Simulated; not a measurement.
Results of a calculation; reference values are marked as such.
All-electron atom: Si2+ in [Ne] 3s2 (the NIST ground configuration). Level of theory: scalar-relativistic Kohn-Sham, PBE, spin-polarised, spherical densities, point nucleus (a radial shooting solver on a logarithmic mesh with Libxc functionals).

X-ray form factor f0, the Fourier transform of the density (f0(0) = 12):

sin(theta)/lambda (1/angstrom)  f0 (electrons)
0.05                                    11.791
0.1                                     11.230
0.15                                    10.475
0.2                                      9.685
0.25                                     8.953
0.3                                      8.305
0.4                                      7.198
0.5                                      6.207
0.6                                      5.282
0.8                                      3.739
1                                        2.702
1.25                                     1.970
1.5                                      1.600
2                                        1.264

Run time: the calculation behind this took 0.14 s of wall time on one thread (processor not recorded).
